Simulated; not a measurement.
Reactions of ClGeH₃Se, SMILES `[Cl][GeH2][SeH]`.

Program: an electronic-structure code. Geometries: PBE0-D4/def2-TZVP. ΔE: electronic, gas phase. CCSD(T)/CBS adds triple-zeta CCSD(T) − MP2 to the extrapolated MP2 energy (def2 sets, frozen cores). This one scheme is used for every species. Elements past krypton have def2 core potentials. For Br, Ge, Se, W outer-core shells are correlated without core-valence functions, which leaves a few kJ/mol of doubt a bond. Scalar relativity is left out up to krypton. Each species was taken in one conformer, which may not be the lowest.

(1) Order these by ΔE at CCSD(T)/CBS, lowest first. (Estimate.)
A. `[Cl][GeH2][SeH]` + `Cl[SiH2][O][GeH2][Cl]` → `[Cl][GeH]([Cl])[SeH]` + `Cl[SiH2][O][GeH3]`
B. `[Cl][GeH2][SeH]` + `C[N]=[W]([OH])([F])([Cl])[Cl]` → `[OH][GeH2][SeH]` + `C[N]=[W]([F])([Cl])([Cl])[Cl]`
C. `[Cl][GeH2][SeH]` + `[SeH][SiH2]Br` → `[Cl][GeH2][SiH2]Br` + `[SeH][SeH]`
D. `[Cl][GeH2][SeH]` + H₂O → `[OH][GeH2][SeH]` + HCl

Largest T1 diagnostic: 0.019, for `C[N]=[W]([OH])([F])([Cl])[Cl]`.

Results:

(1) B (-6.5 kJ/mol), A (+5.4 kJ/mol), D (+39.3 kJ/mol), C (+107.0 kJ/mol).

Wall-clock times of runs on species here: PBE0-D4/def2-TZVP vibrational analysis (11 runs), 0.8 s to 7.6 min each. They ran on 2 to 4 threads of various AMD EPYC and Arm Neoverse processors (where recorded), plus one NVIDIA H100 GPU for 2 of the runs. Some shared hosts and GPUs; development build.
